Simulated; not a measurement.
Results of a calculation; reference values are marked as such.
These are the eigenvalues of the occupied orbitals of an atom or ion with whole-number occupations (hartree). Level of theory: scalar-relativistic Kohn-Sham, PBE, spin-unpolarised, spherical densities, finite nucleus; Fermi nuclear charge, rms radius of each element as measured or else 0.836 A^(1/3) + 0.57 fm (a radial shooting solver on a logarithmic mesh with Libxc functionals).

orbital  eigenvalue
1s        -4979.549
2s        -954.8135
2p        -774.7524
3s        -246.2663
3p        -196.9989
3d        -158.2665
4s        -65.36339
4p        -49.30725
4d        -34.55961
4f        -19.45574
5s        -15.27119
5p        -10.16007
5d         -5.17129
6s         -2.58918
6p         -1.41327
5f         -0.67415

Which element is it, and in what charge state? The configuration may be excited.

Answer. Z = 98, californium, charge +2: Cf2+ in [Rn] 5f10. The list shows which subshells hold electrons but not how many an open one holds; the 1s level, -4979.5 hartree, gives Z - s = 99.8 by -(Z - s)^2/2, which with screening and relativity narrows Z to a few neighbours, and the depths of the outer levels then fix element, charge and occupations together.

The calculation behind this took 0.19 s of wall time on one thread (processor not recorded).
